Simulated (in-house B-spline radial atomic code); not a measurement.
The outermost shell (largest non-relativistic mean radius) with and without relativity; Dirac values are averaged over j. Computed with an all-electron radial atomic-structure program (B-spline basis): non-relativistic Hartree-Fock and Dirac-Hartree-Fock, averages of the configuration (point nuclei without relativity, finite nuclei with it).

```
 ion  configuration  outermost shell  radius non-relativistic (bohr)  radius Dirac (bohr)  radius change (%)  level non-relativistic (eV)  level Dirac (eV)  spin-orbit splitting (eV)
Si4+   [He] 2s2 2p6               2s                         0.56149              0.55962           -0.33221                     -219.723           -220.52                          -
 S4+       [Ne] 3s2               3s                          1.4871               1.4829           -0.28557                      -70.804           -70.999                          -
Sc4+   [Ne] 3s2 3p5               3p                          1.0962               1.0945           -0.15372                      -92.640           -92.701                    0.60697
Tc4+       [Kr] 4d3               4d                          1.4299               1.4407            0.75659                      -56.700            -56.05                    0.35627
Rh4+       [Kr] 4d5               4d                          1.2962               1.3052            0.69613                      -62.916           -62.191                    0.52466
Pd4+       [Kr] 4d6               4d                          1.2395               1.2478            0.67124                      -66.000           -65.234                     0.6252
Re4+  [Xe] 4f14 5d3               5d                          1.5748               1.5964             1.3711                      -53.439           -52.042                     1.0974
Cf4+       [Rn] 5f8               6p                          1.6478               1.5433            -6.3448                      -68.081           -73.507                      16.19
```

Cost: 16 timed runs behind this took 0.02 to 1.7 s of wall time each (median 0.35 s), on one thread (processor not recorded).
